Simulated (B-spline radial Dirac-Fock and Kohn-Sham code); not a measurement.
**Form factor and incoherent scattering function of Rn³¹⁺**

System: radon as Rn³¹⁺, 1s2 2s2 2p6 3s2 3p6 3d10 4s2 4p6 4d10 4f9.

Level of theory: Dirac-Fock densities; a B-spline atomic structure program. f₀ is the Fourier transform of the spherical electron density, S the Waller-Hartree incoherent function, and s = sin θ/λ. The electron scattering factor follows from the Mott-Bethe formula f_e = 0.023934 Å⁻¹·(Z − f₀)/s².

```
s (Å⁻¹)      f₀       S  f_e (Å)
      0  55.000   0.000        –
   0.05  54.913   0.063  297.613
    0.1  54.654   0.252   75.024
   0.15  54.225   0.562   33.800
    0.2  53.634   0.987   19.366
   0.25  52.888   1.520   12.680
    0.3  51.998   2.149    9.042
   0.35  50.975   2.865    6.843
    0.4  49.833   3.655    5.410
   0.45  48.587   4.506    4.422
    0.5  47.251   5.407    3.710
    0.6  44.374   7.308    2.767
    0.7  41.330   9.273    2.182
    0.8  38.237  11.234    1.786
    0.9  35.201  13.145    1.501
      1  32.308  14.978    1.285
    1.1  29.620  16.720    1.115
    1.2  27.179  18.371    0.978
    1.4  23.103  21.423    0.768
    1.6  20.055  24.195    0.617
    1.8  17.847  26.731    0.503
      2  16.237  29.051    0.417
    2.5  13.502  33.914    0.278
      3  11.299  37.544    0.199
    3.5   9.293  40.261    0.150
      4   7.649  42.377    0.117
      5   5.642  45.513    0.077
      6   4.701  47.726    0.054
```

f₀ starts at the number of electrons, 55, and has fallen to half at s ≈ 1.19 Å⁻¹. The sum of ⟨r²⟩ over the electrons is 4.722 bohr². For an ion f_e diverges as s goes to zero, because of the net charge.

Values without a named source are computed, but for edge energies of neutral atoms, which are taken from tables.
